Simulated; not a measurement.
All-electron atom: the protactinium ion Pa2+ in [Rn] 5f2 6d1.

Calculated with a radial shooting solver on a logarithmic mesh with Libxc functionals: Dirac Kohn-Sham, PBE, spin-unpolarised, spherical densities, finite nucleus; open shells fill j = l - 1/2 first; Fermi nuclear charge, rms radius 5.6995 fm.

Energy parts (hartree):
total: -27285.7598
kinetic: 33179.2943
electron-nucleus: -70158.8507
Hartree: 10162.3854
exchange-correlation: -468.5887

Orbitals (lengths in bohr, moments of r in powers of bohr; <r^-3> diverges for s and p1/2; r(max) is where P^2 peaks):
orbital	occ.	eigenvalue (hartree)	<r^-3>	r(max)	<r>
1s1/2	2	-4139.494	-	0.008290	0.01388
2s1/2	2	-770.3127	-	0.04938	0.05750
2p1/2	2	-743.2531	-	0.03532	0.04660
2p3/2	4	-610.0378	33960	0.04413	0.05669
3s1/2	2	-194.0339	-	0.1393	0.1496
3p1/2	2	-181.5736	-	0.1290	0.1406
3p3/2	4	-150.9724	8382	0.1465	0.1588
3d3/2	4	-130.8920	1490	0.1128	0.1370
3d5/2	6	-124.6454	1154	0.1174	0.1424
4s1/2	2	-49.39425	-	0.3103	0.3258
4p1/2	2	-43.76816	-	0.3062	0.3242
4p3/2	4	-35.83644	2196	0.3403	0.3605
4d3/2	4	-26.78037	364.8	0.3284	0.3579
4d5/2	6	-25.31672	275.1	0.3382	0.3688
4f5/2	6	-13.42789	67.24	0.2888	0.3597
4f7/2	8	-13.05062	63.02	0.2931	0.3651
5s1/2	2	-11.21766	-	0.6477	0.6831
5p1/2	2	-9.05122	-	0.6673	0.7118
5p3/2	4	-7.20711	508.4	0.7391	0.7910
5d3/2	4	-4.02461	69.02	0.8027	0.8917
5d5/2	6	-3.75263	51.32	0.8265	0.9202
6s1/2	2	-2.12897	-	1.388	1.514
6p1/2	2	-1.51002	-	1.519	1.693
6p3/2	4	-1.20919	80.06	1.711	1.919
5f5/2	2	-0.55490	5.006	1.103	1.532
5f7/2	0	-0.52855	4.545	1.126	1.576
6d3/2	1	-0.52358	6.034	2.298	2.759
6d5/2	0	-0.50022	4.389	2.387	2.865

The highest occupied level is 6d3/2 at -14.247 eV. The configuration is held as typed, so some empty levels lie below it. The density falls to 0.001 e/bohr^3 at r = 4.09 bohr. The electron density at the nucleus is 5.723e+06 e/bohr^3. Summed over all electrons, <r^2> = 62.20 bohr^2, which gives a Langevin (diamagnetic) susceptibility term of -49.3 x 10^-6 cm^3/mol.

The run behind this took 0.15 s on one thread (processor not recorded).
